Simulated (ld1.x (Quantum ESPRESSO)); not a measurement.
# Plane-wave convergence, TM potential for Ac

actinium (Ac), norm-conserving Troullier–Martins (Kleinman–Bylander form), made with ld1.x (Quantum ESPRESSO) 7.5 (PBE, scalar-relativistic). Core [Rn], reference 5f0 6d1 7s1 7p0 (charge +1). Waves: 7s (bound): rc 3.05 bohr; 7p (bound, empty): rc 3.60 bohr; 5f (bound, empty): rc 1.25 bohr; 6d (bound): rc 3.90 bohr. Local part: the d channel. Core correction: a·sin(br)/r model core inside 1.00 bohr.

The pseudo-atom Hamiltonian at the reference potential is diagonalised in spherical Bessel functions j_l(qr) that vanish at 20 bohr, with q² up to the cutoff. All-electron valence levels (Ry): 7s -0.6374, 7p -0.3779, 5f -0.4113, 6d -0.5474.

How do the lowest levels (Ry) of each channel move with the cutoff, and are there ghosts?

| cutoff (Ry) | s #1 | s #2 | p #1 | p #2 | f #1 | f #2 | d #1 | d #2 | Σ f·Δε (mRy) |
| --- | --- | --- | --- | --- | --- | --- | --- | --- | --- |
| 8 | -0.9319 | -0.6354 | -0.3759 | -0.2280 | -0.1006 | -0.0062 | -0.5465 | -0.1499 | 2.9 |
| 10 | -0.9345 | -0.6356 | -0.3774 | -0.2514 | -0.1012 | -0.0071 | -0.5473 | -0.1501 | 1.9 |
| 12 | -0.9358 | -0.6360 | -0.3775 | -0.2535 | -0.1017 | -0.0078 | -0.5474 | -0.1501 | 1.4 |
| 15 | -0.9386 | -0.6368 | -0.3775 | -0.2535 | -0.1026 | -0.0091 | -0.5474 | -0.1501 | 0.6 |
| 18 | -0.9400 | -0.6371 | -0.3776 | -0.2537 | -0.1035 | -0.0104 | -0.5474 | -0.1501 | 0.3 |
| 21 | -0.9401 | -0.6371 | -0.3778 | -0.2540 | -0.1047 | -0.0121 | -0.5474 | -0.1501 | 0.3 |
| 400 | -0.9406 | -0.6374 | -0.3779 | -0.2544 | -0.4112 | -0.0832 | -0.5474 | -0.1501 | 0.0 |

Result: ghost states, extra bound levels that the all-electron valence spectrum of the same l lacks: s at -12.8 eV, p at -3.5 eV (a true bound ghost makes a file unfit for plane-wave use); 10 mRy is reached at 8 Ry and 1 mRy at 15 Ry.

The cutoffs count occupied waves only; the empty 5f level needs 100 Ry at the loose tolerance. 2 of 7 tests not solved or not reliable.

The calculation behind this took 5.3 s of wall time on one thread (processor not recorded).
